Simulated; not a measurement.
Reactions of B₂H₆OSi, SMILES `OBB[SiH3]`.

Program: an electronic-structure code. Geometries: PBE0-D4/def2-TZVP. ΔE: electronic, gas phase. CCSD(T)/CBS adds triple-zeta CCSD(T) − MP2 to the extrapolated MP2 energy (def2 sets, frozen cores). This one scheme is used for every species. Elements past krypton have def2 core potentials. For Ge, Sb outer-core shells are correlated without core-valence functions, which leaves a few kJ/mol of doubt a bond. Scalar relativity is left out up to krypton. One conformer a species, not always the lowest. Close contacts that the SMILES don't draw, and that count in the energies: H···B 1.34 Å in `BB[SiH2]O`.

(1) Order these by ΔE at CCSD(T)/CBS, lowest first. (An estimate is asked.)
A. `OBB[SiH3]` + HCl → `[SiH3]Cl` + `BBO`
B. `OBB[SiH3]` → `BB[SiH2]O`
C. `OBB[SiH3]` + `C[N]([SiH3])[GeH3]` → `CBBO` + `[SiH3][N]([SiH3])[GeH3]`
D. `OBB[SiH3]` + `CC` → `CCBB[SiH3]` + H₂O
E. `OBB[SiH3]` + `CC[Si]O[SiH3]` → `CCBB[SiH3]` + `O[Si]O[SiH3]`
F. `OBB[SiH3]` + `[OH][SbH2]` → `OB[SiH3]` + `O[BH][SbH2]`
G. `OBB[SiH3]` + `CO[SiH2]F` → `COBO` + `F[SiH2]B[SiH3]`
H. `OBB[SiH3]` + CH₄ → `CBBO` + SiH₄

Largest T1 diagnostic: 0.015, for `O[BH][SbH2]`.

Results:

(1) F (-162.9 kJ/mol), C (-151.3 kJ/mol), A (-99.8 kJ/mol), E (-47.4 kJ/mol), G (-25.4 kJ/mol), H (-2.9 kJ/mol), B (+18.1 kJ/mol), D (+120.9 kJ/mol).

Wall-clock times of runs on species here (2 to 15 atoms): PBE0-D4/def2-TZVP relaxation (21 runs), 0.65 s to 3 min each; PBE0-D4/def2-TZVP vibrational analysis (20 runs), 0.8 s to 9.5 min each. They ran on 2 to 4 threads of various AMD EPYC and Arm Neoverse processors (where recorded). Some hosts were shared with other jobs. The program was a development build.
